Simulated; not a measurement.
Polarisability of the francium ion Fr+, [Rn], at imaginary frequency. Calculated with a radial shooting solver on a logarithmic mesh with Libxc functionals: scalar-relativistic Kohn-Sham, LDA (Slater exchange, Perdew-Wang correlation), spin-polarised, spherical densities, finite nucleus; Fermi nuclear charge, rms radius 5.6951 fm. Response by self-consistent Sternheimer equations with the Hartree and adiabatic LDA kernel, the relativistic mass of each level held fixed and spin-orbit coupling left out.

w (hartree),alpha1(iw) (bohr^3),alpha2(iw) (bohr^5)
0.00266,20.50,126.1
0.0143,20.49,126.0
0.0360,20.43,125.7
0.0697,20.23,124.8
0.118,19.73,122.4
0.186,18.71,117.5
0.280,16.91,108.4
0.413,14.21,93.80
0.605,10.85,73.84
0.892,7.437,51.46
1.35,4.593,31.09
2.12,2.568,15.96
3.59,1.251,6.732
6.94,0.4658,2.123
17.5,0.1077,0.3783

Static values: alpha1 = 20.50 bohr^3 (3.038 angstrom^3; uncoupled 34.85), alpha2 = 126.1 bohr^5, alpha3 = 1599 bohr^7. C6 = 211.9, C8 = 6821, triple-dipole C9 = 3093 atomic units. One-pole (London) frequency 4 C6 / (3 alpha1^2) = 0.672 hartree, against 0.647 for minus the highest occupied eigenvalue.

Run time: the calculation behind this took 2.1 s of wall time on one thread (processor not recorded).
